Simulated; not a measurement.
Question: Spin polarisation of the 6p3 shell in Bi. Start: [Hg] 6p(up 1.5, down 1.5); electrons of 6p are moved from spin down to spin up, other shells keep equal spins. Calculated with a radial shooting solver on a logarithmic mesh with Libxc functionals: scalar-relativistic Kohn-Sham, r2SCAN, spin-polarised, spherical densities, finite nucleus; meta-GGA in the generalised Kohn-Sham scheme; Fermi nuclear charge, rms radius of each element as measured or else 0.836 A^(1/3) + 0.57 fm. Estimate the energy gained and the exchange splitting at a moment of 3 Bohr magnetons.

Answer: At moment 3 the spin-polarisation energy is -1.999 eV and the 6p exchange splitting 2.986 eV, that is 0.995 eV per Bohr magneton; E = -I m^2/4 would give I = 0.888 eV.

Cost: two timed runs behind this took 0.24 s of wall time each, on one thread (processor not recorded).
